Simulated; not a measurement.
Reactions of `[SiH3]O[Si](Cl)(Cl)Cl`.

Calculated with an electronic-structure code (gas phase, PBE0-D4/def2-TZVP geometries, no zero-point term in ΔE). CCSD(T)/CBS is the MP2 limit (def2-TZVPP, def2-QZVPP) plus CCSD(T) − MP2 in def2-TZVPP, frozen cores. This one scheme is used for every species. DFT in def2-TZVPP. Elements past krypton have def2 core potentials. For Ge, In, Se outer-core shells are correlated without core-valence functions, which leaves a few kJ/mol of doubt a bond. Scalar relativity is left out up to krypton. Each species was taken in one conformer, which may not be the lowest.

| reaction | PBE-D4 (kJ/mol) | HF/CBS(def2) (kJ/mol) | CCSD(T)/CBS(def2) (kJ/mol) |
| --- | --- | --- | --- |
| `[SiH3]O[Si](Cl)(Cl)Cl` + NH₃ → `N[Si](Cl)(Cl)Cl` + `O[SiH3]` | 53 | 69 | 61 |
| `[SiH3]O[Si](Cl)(Cl)Cl` + `[NH2][Ge][OH]` → `O[Si](Cl)(Cl)O[SiH3]` + `[NH2][Ge][Cl]` | -66 | -84 | -69 |
| `[SiH3]O[Si](Cl)(Cl)Cl` + `CCB(O)S` → `CCB(S)O[SiH3]` + `O[Si](Cl)(Cl)Cl` | 18 | 24 | 20 |
| `[SiH3]O[Si](Cl)(Cl)Cl` + `[OH][Zn][SH]` → `S[Si](Cl)(Cl)Cl` + `[OH][Zn][O][SiH3]` | 99 | 129 | 109 |
| `[SiH3]O[Si](Cl)(Cl)Cl` + `[GeH3][SeH]` → `[SiH3][Se][GeH3]` + `O[Si](Cl)(Cl)Cl` | 24 | 64 | 37 |
| `[SiH3]O[Si](Cl)(Cl)Cl` + `C=[CH][AlH][CH2][SiH3]` → `[SiH3][CH2][AlH][SiH3]` + `C=CO[Si](Cl)(Cl)Cl` | 144 | 204 | 182 |
| `[SiH3]O[Si](Cl)(Cl)Cl` + `C[SiH2]C(N)=O` → `[SiH3]O[SiH](Cl)Cl` + `NC(=O)[SiH2]CCl` | 167 | 168 | 171 |
| `[SiH3]O[Si](Cl)(Cl)Cl` + `BCl` → `[SiH3]BCl` + `O[Si](Cl)(Cl)Cl` | 99 | 153 | 125 |
| `[SiH3]O[Si](Cl)(Cl)Cl` + BH₃ → `B[Si](Cl)(Cl)Cl` + `O[SiH3]` | 113 | 162 | 139 |
| `[SiH3]O[Si](Cl)(Cl)Cl` + `[CH3][In]([NH2])[OH]` → `[CH3][In]([NH2])[O][SiH3]` + `O[Si](Cl)(Cl)Cl` | -6 | -5 | -6 |

Largest T1 diagnostic: 0.016, for `[OH][Zn][O][SiH3]`.

Wall times of runs on species here (4 to 15 atoms): PBE-D4/def2-TZVPP single point (27 runs), 0.6 to 13 s each on 2 to 4 threads, plus one NVIDIA H100 GPU for 6 of the runs; PBE0-D4/def2-TZVP vibrational analysis (20 runs), 3.1 s to 3 min each on 2 to 4 threads, plus one NVIDIA H100 GPU for one of the runs. They ran on various AMD EPYC, Arm Neoverse and Intel Xeon processors (where recorded). Some hosts and some GPUs were shared, and the program was a development build.
